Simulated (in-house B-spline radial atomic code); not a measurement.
# Binding energies in the americium ion Am³⁺

NIST's tabulated ground configuration is [Rn] 5f6; each binding energy is the energy of the ion with one electron taken from that subshell, relaxed, less that of the parent. Level of theory: Dirac-Hartree-Fock, average of configuration, Fermi nucleus of rms radius 5.9048 fm; calculated with a B-spline radial code for spherical atoms. Energies include first-order Breit, QED and recoil terms.

| subshell | X-ray name | binding energy (eV) | -ε (eV) | relaxation (eV) |
| --- | --- | --- | --- | --- |
| 1s | K | 125004 | 125935.9 | 107.8 |
| 2s | L1 | 23847.1 | 24028.2 | 64.7 |
| 2p1/2 | L2 | 22984.5 | 23172.0 | 70.8 |
| 2p3/2 | L3 | 18543.9 | 18672.8 | 64.1 |
| 3s | M1 | 6174.4 | 6236.4 | 37.0 |
| 3p1/2 | M2 | 5783.7 | 5846.7 | 38.7 |
| 3p3/2 | M3 | 4743.2 | 4791.0 | 35.0 |
| 3d3/2 | M4 | 4133.4 | 4181.4 | 38.8 |
| 3d5/2 | M5 | 3928.8 | 3972.7 | 37.6 |
| 4s | N1 | 1662.1 | 1686.0 | 17.6 |
| 4p1/2 | N2 | 1483.7 | 1507.2 | 17.8 |
| 4p3/2 | N3 | 1205.6 | 1224.1 | 15.9 |
| 4d3/2 | N4 | 922.3 | 940.0 | 16.2 |
| 4d5/2 | N5 | 871.7 | 888.1 | 15.7 |
| 5s | O1 | 406.9 | 415.6 | 7.3 |
| 5p1/2 | O2 | 333.9 | 342.1 | 7.0 |
| 5p3/2 | O3 | 266.6 | 272.9 | 5.9 |
| 5d3/2 | O4 | 156.8 | 162.0 | 5.1 |
| 5d5/2 | O5 | 146.6 | 151.4 | 4.8 |
| 6s | P1 | 86.46 | 88.12 | 1.37 |
| 6p1/2 | P2 | 62.63 | 64.00 | 1.16 |
| 6p3/2 | P3 | 50.69 | 51.52 | 0.77 |
| 5f | - | 33.8 | 36.01 | 2.35 |

Relaxation = -ε minus the binding energy without Breit, QED and recoil terms.

Emission lines follow as differences of binding energies, with λ = 12398.42 eV·Å / E:

```tsv
line	holes	energy (eV)	wavelength (Å)
K-L3	1s → 2p3/2	106459.6	0.11646
K-L2	1s → 2p1/2	102019.0	0.12153
K-M3	1s → 3p3/2	120260.3	0.1031
L3-M5	2p3/2 → 3d5/2	14615.1	0.84833
L2-M4	2p1/2 → 3d3/2	18851.1	0.6577
L1-M3	2s → 3p3/2	19103.9	0.649
L3-M1	2p3/2 → 3s	12369.5	1.0023
L2-N4	2p1/2 → 4d3/2	22062.2	0.56198
```

Problem. What screening constant σ does Moseley's law, E = (3/4)·13.6057 eV·(Z - σ)², need for K-L3?

Solution. σ = -7.14.

Moseley's non-relativistic formula needs a falling, then negative, screening constant for heavy elements, because relativity binds the 1s electron more strongly than the formula allows.

Problem. What does it cost to remove both a 2p3/2 and a 3d3/2 electron?

Solution. 22824 eV, which is 146.4 eV more than the two single binding energies together.

Problem. What does it cost to remove both a 4s and a 6p3/2 electron?

Solution. 1726.9 eV, which is 14.13 eV more than the two single binding energies together.

Problem. What does it cost to remove both a 2p1/2 and a 3d3/2 electron?

Solution. 27262 eV, which is 144.3 eV more than the two single binding energies together.

Time and hardware: 39 timed runs behind this needed 1.7 to 2.3 s of wall time each (median 1.9 s), on one thread (processor not recorded).
